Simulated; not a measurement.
`O[SiH2]CBS` + `[SiH3][SeH]` → `SB[SiH2][SeH]` + `C[SiH2]O`  (formal exchange of groups at a B–C bond)

Gas-phase electronic energies from the program, PBE0-D4/def2-TZVP geometries. CCSD(T)/CBS is the MP2 limit (def2-TZVPP, def2-QZVPP) plus CCSD(T) − MP2 in def2-TZVPP, frozen cores. This one scheme is used for every species. Functionals use def2-TZVPP. For Se outer-core shells are correlated without core-valence functions, which leaves a few kJ/mol of doubt a bond. Scalar relativity is left out up to krypton. Each species was taken in one conformer, which may not be the lowest.

`O[SiH2]CBS`:

Cartesian coordinates in Å:
```
O -0.230 1.871 -1.345
Si -0.883 0.370 -1.162
C -0.773 -0.249 0.611
B 0.701 -0.346 1.063
S 1.547 -1.918 1.012
H 0.710 1.976 -1.193
H -0.216 -0.621 -2.052
H -2.305 0.518 -1.553
H -1.310 -1.204 0.625
H -1.329 0.486 1.203
H 1.324 0.620 1.393
H 2.763 -1.502 1.397
```

`[SiH3][SeH]`:

Z-matrix (Å, degrees):
```
Si
Se 1 2.279
H 1 1.484 2 111.4
H 1 1.484 2 111.5 3 -122.1
H 1 1.483 2 104.9 3 119.0
H 2 1.469 1 93.0 3 60.4
```

`SB[SiH2][SeH]`:

Z-matrix (Å, degrees):
```
Si
B 1 2.008
Se 1 2.290 2 113.5
H 1 1.490 2 110.2 3 -124.9
H 1 1.489 2 110.5 3 116.0
S 2 1.760 1 118.3 3 -2.0
H 2 1.193 1 121.8 3 177.8
H 3 1.469 1 93.3 2 -56.4
H 6 1.347 2 99.6 1 179.4
```

`C[SiH2]O`:

Z-matrix (Å, degrees):
```
C
Si 1 1.863
H 1 1.093 2 111.0
H 1 1.094 2 110.2 3 119.8
H 1 1.093 2 111.5 3 -120.7
O 2 1.652 1 112.6 3 57.7
H 2 1.492 1 108.9 3 -179.5
H 2 1.483 1 110.6 3 -59.4
H 6 0.957 2 117.7 1 68.6
```

Is it downhill or uphill in electronic energy at CCSD(T)/CBS, and by how much? (Best estimate.)

Computed: Uphill: ΔE = +22.2 kJ/mol.

What do these levels give: r2SCAN-D4, ωB97X-V, MP2/def2-TZVPP, SCS-MP2/def2-TZVPP, HF/CBS(def2), CCSD/CBS(def2)? (An estimate is asked.)

Computed: r2SCAN-D4 22.5, ωB97X-V 24.1, MP2/def2-TZVPP 28.0, SCS-MP2/def2-TZVPP 27.9, HF/CBS(def2) 32.3, CCSD/CBS(def2) 23.5 kJ/mol.

Largest T1 diagnostic among the species: 0.013.

In def2-TZVPP, CCSD(T) changes the Hartree–Fock value by −7.8 kJ/mol (the triples alone add −1.3 kJ/mol) and MP2 changes it by −3.6 kJ/mol. From PBE to PBE0 (25 % exact exchange), in def2-TZVPP and without D4, ΔE moves by +3.4 kJ/mol.

Wall-clock times of runs on species here (6 to 12 atoms): PBE0-D4/def2-TZVPP single point (4 runs), 1.4 to 2.7 s each on 2 to 4 threads; r2SCAN-D4/def2-TZVPP single point (4 runs), 1.9 to 7.5 s each on 2 to 4 threads; MP2/def2-QZVPP single point (3 runs), 7.5 to 16 s each on 2 to 4 threads; CCSD(T)/def2-QZVPP single point, 12 s on one NVIDIA H100 GPU, with 2 threads; CCSD(T)/def2-TZVPP single point (4 runs), 10 to 68 s each on 2 to 4 threads; PBE0-D4/def2-TZVP vibrational analysis (3 runs), 33 s to 2.1 min each on 2 to 4 threads. They ran on AMD EPYC 9R45 or Intel Xeon Platinum 8375C (where recorded). Some hosts and some GPUs were shared with other jobs. The program was a development build.
